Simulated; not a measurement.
A set of 12 reactions (ligand exchange), with CCSD(T)/CBS values in kJ/mol:

| reaction | ΔE |
| --- | --- |
| `BCC=N` + `CB(N)N` → `BNB(C)N` + `CC=N` | -129.9 |
| `[F][Ge][N]([SiH3])[SiH3]` + H–F → `[F][Ge][F]` + `[SiH3]N[SiH3]` | -30.6 |
| `[SnH3][CH]1C[SiH2]1` + `N[SiH](O)F` → `N[SiH](F)[O][SnH3]` + `C1C[SiH2]1` | -44.6 |
| `[AlH2][B]([SiH3])[SiH3]` + `O[SiH3]` → `[AlH2][B]([SiH3])O[SiH3]` + SiH₄ | -114.1 |
| `CO[SiH2]C#N` + `[SH][GeH3]` → `CO[SiH2][S][GeH3]` + `C#N` | -28.2 |
| `NB([SiH3])CF` + `N[Si](N)(O)O` → `N[Si](N)(O)O[SiH3]` + `NBCF` | -122.5 |
| `C[N](C)[Ga]([OH])[Cl]` + HCl → `C[N](C)[Ga]([Cl])[Cl]` + H₂O | -62.3 |
| `[OH][Au]` + H–F → `[F][Au]` + H₂O | 12.2 |
| `[F][AlH][SH]` + CH₃OH → `C[O][AlH][SH]` + H–F | 49.3 |
| `[OH][Al]([F])[SH]` + `BCO` → `BC[O][Al]([F])[SH]` + H₂O | 1.2 |
| `[NH2][Ga]([Cl])[Cl]` + NH₃ → `[NH2][Ga]([NH2])[Cl]` + HCl | 76.7 |
| `NC[SiH2]S[SiH3]` + `O[SiH](Br)O[SiH3]` → `[SiH3]O[SiH](Br)O[SiH3]` + `NC[SiH2]S` | -42.6 |

Computed with an electronic-structure code on PBE0-D4/def2-TZVP structures; ΔE is electronic, products minus reactants. CCSD(T)/CBS adds triple-zeta CCSD(T) − MP2 to the extrapolated MP2 energy (def2 sets, frozen cores). This one scheme is used for every species. Functionals use def2-TZVPP. B3LYP here is the variant with VWN-RPA as its local correlation; programs differ in this. def2 core potentials past Kr. For Au, Br, Ga, Ge, Sn outer-core shells are correlated without core-valence functions, which leaves a few kJ/mol of doubt a bond. Scalar relativity is left out up to krypton. One conformer a species, not always the lowest. Close contacts that the SMILES don't draw, and that count in the energies: O···B 1.68 Å in `BCO`.

Task: Give the mean, mean absolute and largest difference (level minus CCSD(T)/CBS, kJ/mol) for: PBE-D4, r2SCAN-D4, B3LYP-D4, ωB97X-V, PBE, B3LYP, MP2/def2-TZVPP, SCS-MP2/def2-TZVPP, CCSD(T)/def2-TZVPP, HF/def2-QZVPP, MP2/def2-QZVPP, SCS-MP2/def2-QZVPP, MP2/CBS(def2), CCSD/CBS(def2). (Estimate.)

Result: the program gave:
```csv
level,mean,mean absolute,largest
PBE-D4,4.3,6.4,23.2
r2SCAN-D4,1.0,4.8,-12.9
B3LYP-D4,-3.1,4.9,-13.5
ωB97X-V,-2.4,5.6,-18.8
PBE,4.9,8.6,24.4
B3LYP,-2.3,7.8,-30.7
MP2/def2-TZVPP,2.0,4.8,15.6
SCS-MP2/def2-TZVPP,-0.6,4.6,-10.5
CCSD(T)/def2-TZVPP,0.5,2.1,4.8
HF/def2-QZVPP,-11.8,19.6,-41.5
MP2/def2-QZVPP,1.4,3.9,14.7
SCS-MP2/def2-QZVPP,-1.2,3.9,-11.3
MP2/CBS(def2),1.5,4.3,15.0
CCSD/CBS(def2),-1.5,2.9,-5.5
```

The largest T1 diagnostic in the set is 0.030, for `[F][Au]` (customary mark 0.02).

CCSD(T)/CBS is a level of theory with its own doubt, and the functionals carry their triple-zeta basis error, so these figures describe this set and don't rank the functionals.

Wall times of runs on species here (2 to 14 atoms): PBE-D4/def2-TZVPP single point (43 runs), 0.2 to 5.5 s each on 2 to 8 threads, plus one NVIDIA H100 GPU for 5 of the runs; B3LYP-D4/def2-TZVPP single point (43 runs), 0.25 to 8.5 s each on 2 to 8 threads, plus one NVIDIA H100 GPU for 5 of the runs; CCSD(T)/def2-TZVPP single point (43 runs), 0.25 s to 4.5 min each on 2 to 8 threads, plus one NVIDIA H100 GPU for 10 of the runs; PBE0-D4/def2-TZVP vibrational analysis (32 runs), 0.8 s to 3.2 min each on 2 to 8 threads. They ran on various AMD EPYC, Arm Neoverse and Intel Xeon processors (where recorded). Some hosts and some GPUs were shared with other jobs. The program was a development build.
